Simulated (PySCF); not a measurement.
C3H9O3Si, charge +1, singlet, geometry from GFN2-xTB (a state made from the parent by changing its charge). Base run: TPSS/6-31G (PySCF).

PySCF was given this input:
```python
from pyscf import gto, scf, dft

mol = gto.M(
    atom='''
C    -0.74134480    2.70764954   -0.13138883
O     0.08288275    1.55676876    0.03888895
Si   -0.00018666   -0.00012972   -0.00036092
O     1.27315413   -0.85519734    0.28185957
C     2.65468481   -0.70194695    0.59916505
O    -1.35521901   -0.70150624   -0.32290310
C    -1.91367944   -2.00557167   -0.46569038
H    -1.76008710    2.43681533   -0.39725625
H    -0.73429349    3.26119541    0.80686588
H    -0.29799489    3.31539997   -0.91936458
H     2.92959563    0.34476500    0.70301109
H     2.83785412   -1.23143511    1.53348060
H     3.23107694   -1.16218244   -0.20258873
H    -2.69702564   -2.11386226    0.28364450
H    -2.34819599   -2.06926013   -1.46268203
H    -1.16282244   -2.78092662   -0.33533620
''',
    basis='6-31g',
    charge=1,
    verbose=4,
)

mf = dft.RKS(mol)
mf.xc = 'tpss'
mf.kernel()
```

Each row names what was changed in the base input (with any setting that the change needs).

| change | E (Eh) | HOMO (eV) | HOMO-LUMO gap (eV) | core-seconds (rough) | outcome |
|---|---|---|---|---|---|
| base | -634.58310 | -12.33 | 5.42 | 20 | converged |
| functional = camb3lyp | -634.36379 | -15.17 | 10.18 | 50 | converged |
| functional = blyp; dispersion = d3bj | -634.42676 | -12.03 | 5.08 | 10 | converged |
| functional = b97m_v | - | - | - | - | cut at the time limit |
| functional = o3lyp | -634.36792 | -12.92 | 6.34 | 10 | converged |
| functional = x3lyp | -634.34329 | -13.55 | 7.27 | 20 | converged |
| functional = b97-1 | -634.37231 | -13.47 | 7.27 | 10 | converged |
| functional = pbe; dispersion = d3zero | -633.95553 | -12.17 | 5.07 | 10 | converged |
| functional = bp86 | -634.52869 | -12.28 | 5.15 | 20 | converged |
| functional = b3lyp | -634.52777 | -13.49 | 7.13 | 9 | converged |
| functional = pbe | -633.95117 | -12.17 | 5.07 | 10 | converged |
| functional = m06 | -634.30241 | -13.79 | 7.67 | 20 | converged |
| functional = b3lyp5 | -634.28861 | -13.39 | 7.13 | 10 | converged |

Absolute energies of different levels of theory aren't comparable as measures of quality.
